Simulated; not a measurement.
The lawrencium ion Lr3+, configuration [Rn] 5f14. All-electron calculation, scalar-relativistic Kohn-Sham, BP86, spin-polarised, spherical densities, finite nucleus; Fermi nuclear charge, rms radius 5.95 fm (estimated from 0.836 A^(1/3) + 0.57 fm). Program: a radial shooting solver on a logarithmic mesh with Libxc functionals.

Normalised radial functions P(r) = r R(r), r in bohr:

r,5d,6s
0.001169,0.0001,0.1093
0.001815,0.0002,0.1332
0.002796,0.0007,0.1523
0.004342,0.0023,0.1566
0.006741,0.0071,0.1277
0.01038,0.0209,0.0477
0.01612,0.0592,-0.0874
0.02503,0.1519,-0.2140
0.03856,0.3272,-0.1811
0.05987,0.5408,0.1070
0.09223,0.5055,0.3187
0.1432,-0.1302,-0.0802
0.2223,-0.8029,-0.4216
0.3425,-0.1322,0.3281
0.5318,1.2285,0.4288
0.8257,1.1589,-0.8215
1.272,0.3690,-1.0153
1.975,0.0388,-0.3487
3.042,0.0010,-0.0370
4.723,0.0000,-0.0007

5d: eigenvalue -184.02 eV, 2 radial nodes at r = 0.134, 0.357 bohr, <r> = 0.702 bohr, 90 % of the charge inside 1.02 bohr. 6s: eigenvalue -96.633 eV, 5 radial nodes at r = 0.0123, 0.0524, 0.135, 0.295, 0.625 bohr, <r> = 1.17 bohr, 90 % of the charge inside 1.66 bohr.

Timing: the run behind this needed 0.7 s on one thread (processor not recorded).
